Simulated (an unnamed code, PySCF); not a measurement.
2-ethenoxypropane (C5H10O), SMILES C=COC(C)C. Atoms are numbered in the order given.

```xyz
16

C      2.6642     0.1144    -0.3493
C      1.4943     0.0145     0.2888
O      0.3312     0.4789    -0.2208
C     -0.8781    -0.0043     0.3713
C     -1.9701     0.9892     0.0106
C     -1.1773    -1.4211    -0.1081
H      2.7258     0.5533    -1.3475
H      3.5785    -0.2288     0.1355
H      1.4218    -0.4300     1.2923
H     -0.7449    -0.0149     1.4717
H     -2.0969     1.0339    -1.0824
H     -1.7086     1.9960     0.3680
H     -2.9290     0.6915     0.4613
H     -2.1013    -1.8026     0.3538
H     -0.3557    -2.1070     0.1497
H     -1.3010    -1.4327    -1.2025
```

The structure is a stationary point at B3LYP-D3(BJ)/def2-SVP. The values are those of a single conformer.

Two levels are set side by side: PBE-D3(BJ)/def2-SVP (unnamed code) and B3LYP-D3(BJ)/def2-SVP (unnamed code). Each level has its own optimised geometry; the coordinates shown are those of the second. Frequencies come from the Hessian of PySCF at each geometry. Differences are taken from unrounded values.

```tsv
quantity	B3LYP-D3(BJ)	PBE-D3(BJ)	PBE-D3(BJ) minus B3LYP-D3(BJ)
mean bond length (Å)	1.211	1.218	0.007
bond C1–C2 (Å)	1.336	1.346	0.010
bond C2–O3 (Å)	1.352	1.357	0.005
bond O3–C4 (Å)	1.431	1.439	0.009
bond C4–C5 (Å)	1.520	1.522	0.002
bond C4–C6 (Å)	1.525	1.528	0.002
bond C1–H7 (Å)	1.092	1.100	0.008
bond C1–H8 (Å)	1.090	1.098	0.007
bond C2–H9 (Å)	1.100	1.109	0.009
bond C4–H10 (Å)	1.109	1.118	0.009
bond C5–H11 (Å)	1.101	1.109	0.007
bond C5–H12 (Å)	1.100	1.107	0.007
bond C5–H13 (Å)	1.101	1.108	0.007
bond C6–H14 (Å)	1.101	1.109	0.007
bond C6–H15 (Å)	1.101	1.108	0.007
bond C6–H16 (Å)	1.101	1.109	0.008
highest harmonic wavenumber (cm⁻¹)	3266	3210	-56
mean harmonic wavenumber (cm⁻¹)	1466	1426	-39
zero-point energy (kcal/mol)	88.00	85.63	-2.36
```

Exact exchange shortens and stiffens bonds; PBE has none. Differences between two approximate levels are no errors against the true value.
